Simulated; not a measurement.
Stretching the B1–H2 bond in BFH4O (SMILES BF.O) (multiplicity 1 held, fragments rigid). Energies count from the point at 1.201 Å.
Geometry at that point (charge 0, multiplicity 1):
```xyz
7

B     -0.69712     0.24215     0.15348
H     -0.93346     0.39115     1.32104
H     -1.54977    -0.17853    -0.57953
F      0.15679     1.16837    -0.40105
O      0.34633    -1.19622     0.24625
H      1.12414    -0.97129     0.77640
H      0.66294    -1.39760    -0.64585
```

Signs of static correlation in cc-pVTZ, with CASSCF(2,2), from runs.

| R (Å) | T1 of restricted CCSD | ⟨S²⟩ of UHF | largest double amplitude of restricted CCSD | weight of the CASSCF reference in MRCISD | CASSCF natural occupations |
|---|---|---|---|---|---|
| 0.960 | 0.010 | 0.000 | 0.025 | 0.898 | 1.99 0.01 |
| 1.080 | 0.010 | 0.000 | 0.023 | 0.897 | 1.99 0.01 |
| 1.201 | 0.010 | 0.000 | 0.023 | 0.897 | 1.98 0.02 |
| 1.321 | 0.011 | 0.000 | 0.026 | 0.897 | 1.98 0.02 |
| 1.441 | 0.011 | 0.000 | 0.024 | 0.897 | 1.97 0.03 |
| 1.621 | 0.011 | 0.000 | 0.054 | 0.897 | 1.95 0.05 |
| 1.801 | 0.013 | 0.000 | 0.091 | 0.897 | 1.93 0.07 |
| 2.101 | 0.017 | [?] | 0.164 | 0.898 | 1.87 0.13 |
| 2.401 | 0.024 | 0.678 | 0.169 | 0.898 | 1.78 0.22 |
| 2.761 | 0.038 | 0.871 | 0.346 | 0.899 | 1.64 0.36 |
| 3.241 | [?] | 0.963 | 0.531 | 0.899 | 1.41 0.59 |
| 3.842 | 0.093 | 0.994 | 0.780 | 0.900 | 1.20 0.80 |

Complete the blanks.


- 2.101, ⟨S²⟩ of UHF: 0.318
- 3.241, T1 of restricted CCSD: 0.062

Doubts at one or more of the structures used: a restricted determinant that unrestricted orbitals would lower (R-CCSD(T)/cc-pVTZ); other coupled-cluster roots lie near (R-CCSD(T)/cc-pVTZ); T1 above 0.05 (R-CCSD(T)/cc-pVTZ, U-CCSD(T)/cc-pVTZ); a spin-contaminated determinant (U-CCSD(T)/cc-pVTZ).
